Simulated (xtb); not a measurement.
ethenoxy(silyl)silane (C2H8OSi2), SMILES C=CO[SiH2][SiH3]. All values are semi-empirical tight-binding results from xtb (GFN2-xTB unless named), good for trends rather than for accurate numbers. Coordinates come from a GFN2-xTB optimisation. One conformer was computed; it need not be the lowest.

Optimised geometry:

Bonds (Å): C1–C2 1.321, C1–H6 1.076, C1–H7 1.073, C2–O3 1.339, C2–H8 1.085, O3–Si4 1.638, Si4–Si5 2.308, Si4–H9 1.461, Si4–H10 1.472, Si5–H11 1.466, Si5–H12 1.468, Si5–H13 1.470. Angles (°): C2–C1–H6 121.7, C2–C1–H7 120.8, H6–C1–H7 117.5, C1–C2–O3 126.4, C1–C2–H8 121.8, O3–C2–H8 111.8, C2–O3–Si4 133.0, O3–Si4–Si5 111.8, O3–Si4–H9 96.8, O3–Si4–H10 109.0, Si5–Si4–H9 116.4, Si5–Si4–H10 113.1, H9–Si4–H10 108.5, Si4–Si5–H11 110.6, Si4–Si5–H12 113.2, Si4–Si5–H13 114.3, H11–Si5–H12 106.5, H11–Si5–H13 106.3, H12–Si5–H13 105.3.

The geometry has at least one imaginary mode, so it is a saddle point at that level.

| Quantity | Value |
|---|---|
| orbital gap | 4.27 eV |
| dipole moment | 0.43 D |
| static polarisability (D4 model) | 88.2 bohr³ |
| solvation energy, GFN2-xTB/ALPB(water) | -0.2 kcal/mol |
| solvation energy, GFN2-xTB/ALPB(dmso) | -4.7 kcal/mol |

### Question
Give the atomic charges and the Wiberg bond orders between heavy atoms. (The exact figures need the calculation; the answer reports its results.)

### Answer
charges (e) C1 -0.14, C2 0.11, O3 -0.35, Si4 0.44, Si5 0.37, H6 0.04, H7 0.05, H8 0.04, H9 -0.10, H10 -0.10, H11 -0.13, H12 -0.11, H13 -0.11. Bond orders C1–C2 1.88, C2–O3 1.09, O3–Si4 1.07, Si4–Si5 0.83.
